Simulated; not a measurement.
**CH5GeS: structure from calculated spectroscopic constants**

These gas-phase data were calculated for one isomer of CH5GeS at PBE0-D3(BJ)/def2-SVP (harmonic, unscaled wavenumbers; equilibrium rotational constants with average atomic masses):

| Property | Result |
| --- | --- |
| rotational constants | 11.45, 3.215, 2.622 GHz |
| all wavenumbers above 1500 cm⁻¹ | 3188, 3179, 3062, 2715, 2079 |

Candidates:

(1) `C[S][GeH2]`, a doublet
(2) `[CH3][GeH2][S]`, a doublet
(3) `[CH3][GeH][SH]`, a doublet

Task: Assign the data to one candidate and say why.

Result: Candidate (3). The band at 2715 cm⁻¹ lies where the S–H stretch is expected; (1), (2) have no mode between 2500 and 2800 cm⁻¹.

The same quantities for all candidates:

```
     rotational constants (GHz)   wavenumbers above 1500 cm⁻¹  E above the lowest, PBE0-D3(BJ)/def2-SVP (kcal/mol)
(1)          14.45, 2.77, 2.389  3187, 3181, 3067, 2109, 2041                                                 10.1
(2)         11.73, 3.254, 2.677  3191, 3181, 3069, 2140, 2129                                                  6.4
(3)         11.45, 3.215, 2.622  3188, 3179, 3062, 2715, 2079                                                  0.0
```

Harmonic stretches to hydrogen usually lie a few per cent above observed fundamentals. Each candidate is one conformer. Open shells are spin-unrestricted. Programs: an electronic-structure code.

Run times: 6 timed runs behind this (inputs of 8 atoms) took 31 to 89 s of wall time each (median 81 s), on 2 threads of Arm Neoverse V2. Launch command: `dft run input.yaml --threads 2 --pin off --max-ram 4350MiB --events-out events.jsonl --progress --plain --runs-dir runs`. The hosts were shared, and the program was a development build.
